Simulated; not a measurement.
Fe V, 22 electrons, occupied as [Ne] 3s2 3p4 3d4 4d2 (not the ground configuration). All-electron calculation, scalar-relativistic Kohn-Sham, PBE, spin-unpolarised, spherical densities, finite nucleus; Fermi nuclear charge, rms radius 3.7377 fm. Program: a radial shooting solver on a logarithmic mesh with Libxc functionals.

Unscreened Slater integrals over Kohn-Sham orbitals (hartree).

| integral | value |
|---|---|
| F0(4d,4d) | 0.35370 |
| F2(4d,4d) | 0.18498 |
| F4(4d,4d) | 0.12520 |
| F0(4d,3d) | 0.46498 |
| F2(4d,3d) | 0.10482 |
| F4(4d,3d) | 0.048640 |
| G0(4d,3d) | 0.038017 |
| G2(4d,3d) | 0.042580 |
| G4(4d,3d) | 0.032013 |
| F0(4d,3p) | 0.46600 |
| F2(4d,3p) | 0.097854 |
| G1(4d,3p) | 0.031518 |
| G3(4d,3p) | 0.027926 |
| F0(4d,3s) | 0.46757 |
| G2(4d,3s) | 0.029346 |
| F0(3d,3d) | 1.0924 |
| F2(3d,3d) | 0.53233 |
| F4(3d,3d) | 0.33699 |
| F0(3d,3p) | 1.1058 |
| F2(3d,3p) | 0.54004 |
| G1(3d,3p) | 0.65599 |
| G3(3d,3p) | 0.40863 |
| F0(3d,3s) | 1.1213 |
| G2(3d,3s) | 0.50625 |
| F0(3p,3p) | 1.1291 |
| F2(3p,3p) | 0.57100 |
| F0(3p,3s) | 1.1441 |
| G1(3p,3s) | 0.76145 |
| F0(3s,3s) | 1.1607 |

Derived for the open shells (J is the average intra-shell exchange parameter used in DFT+U). 3p: J = F2/5 = 0.1142 hartree; in LS coupling 1D lies 6 F2/25 = 0.1370 hartree above 3P. 3d: Racah B = F2/49 - 5 F4/441 = 0.007043 hartree, C = 35 F4/441 = 0.02675 hartree, C/B = 3.80, F4/F2 = 0.633, J = (F2 + F4)/14 = 0.06209 hartree. 4d: Racah B = F2/49 - 5 F4/441 = 0.002356 hartree, C = 35 F4/441 = 0.009937 hartree, C/B = 4.22, F4/F2 = 0.677, J = (F2 + F4)/14 = 0.02216 hartree.

The calculation behind this needed 0.08 s of wall time on one thread (processor not recorded).
